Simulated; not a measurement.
Calculated with an electronic-structure code (gas phase, PBE0-D4/def2-TZVP geometries, no zero-point term in ΔE). CBS: MP2 limit from def2 TZ/QZ plus the TZ coupled-cluster correction, frozen cores. This one scheme is used for every species. DFT in def2-TZVPP. Each species was taken in one conformer, which may not be the lowest.

Consider the formal hydrolysis of the Si–C bond: `C[SiH2][SiH2][SiH2]F` + H₂O → `O[SiH2][SiH2][SiH2]F` + CH₄.

`C[SiH2][SiH2][SiH2]F`:

Z-matrix (Å, degrees):
```
C
Si 1 1.874
H 1 1.092 2 110.5
H 1 1.092 2 110.7 3 -120.3
H 1 1.092 2 110.7 3 119.7
Si 2 2.342 1 110.3 3 -57.7
H 2 1.490 1 110.9 3 -179.3
H 2 1.490 1 110.6 3 61.4
Si 6 2.341 2 108.8 1 61.4
H 6 1.491 2 111.8 1 -179.8
H 6 1.491 2 110.8 1 -59.0
F 9 1.612 6 108.5 2 -46.5
H 9 1.487 6 111.0 2 71.1
H 9 1.487 6 113.8 2 -165.7
```

H₂O:

Cartesian coordinates in Å:
```
O 0.112 -0.342 -0.147
H -0.020 0.482 -0.621
H -0.092 -0.139 0.768
```

`O[SiH2][SiH2][SiH2]F`:

Cartesian coordinates in Å:
```
O 0.588 -0.390 -2.003
Si -0.138 0.980 -1.423
Si -0.996 0.349 0.660
Si 0.586 -1.094 1.608
F 0.214 -1.420 3.138
H 0.998 -0.350 -2.869
H -1.190 1.474 -2.357
H 0.852 2.084 -1.257
H -2.307 -0.341 0.514
H -1.180 1.556 1.513
H 0.639 -2.383 0.875
H 1.933 -0.465 1.602
```

CH₄:

```xyz
5

C     0.000    0.000    0.000
H    -0.372    0.014    1.024
H     0.411   -0.984   -0.224
H     0.779    0.754   -0.114
H    -0.818    0.216   -0.686
```

CCSD(T)/CBS gives -83.1 kJ/mol.

(1) Another level gave -85.9 kJ/mol. Which?
A. HF/def2-TZVPP
B. PBE0-D4/def2-TZVPP
C. SCS-MP2/def2-TZVPP
D. MP2/def2-TZVPP

Largest T1 diagnostic among the species: 0.013.

Results:

(1) D. MP2/def2-TZVPP -85.9, PBE0-D4 -77.7, HF/def2-TZVPP -104.5, SCS-MP2/def2-TZVPP -90.6 kJ/mol.

In def2-TZVPP, CCSD(T) changes the Hartree–Fock value by +19.8 kJ/mol (the triples alone add +2.3 kJ/mol) and MP2 changes it by +18.6 kJ/mol. The D4 term adds +4.7 kJ/mol with B3LYP and +2.8 kJ/mol with PBE0; it sums over pairs of atoms, weighted by their polarisabilities, and B3LYP, whose exchange is more repulsive, gets the larger term.

B3LYP here is the variant with VWN-RPA as its local correlation; programs differ in this.

CCSD(T)/CBS has its own doubt, a few kJ/mol and more with outer-core shells, so smaller differences from it don't rank the levels.

Wall-clock times of runs on species here (3 to 14 atoms): PBE0-D4/def2-TZVPP single point (4 runs), 0.2 to 3.6 s each on 2 to 4 threads, plus one NVIDIA H100 GPU for one of the runs; PBE0-D4/def2-TZVP vibrational analysis (2 runs), 0.8 to 1.7 s each on 2 threads; CCSD(T)/def2-TZVPP single point (4 runs), 0.3 s to 3.9 min each on 2 to 4 threads, plus one NVIDIA H100 GPU for one of the runs; PBE0-D4/def2-TZVP relaxation (4 runs), 0.8 s to 1.9 min each on 2 to 4 threads, plus one NVIDIA H100 GPU for one of the runs. They ran on AMD EPYC 7R13 or Arm Neoverse V2 (where recorded). Some hosts and some GPUs were shared, so the times are rough. The program was a development build.
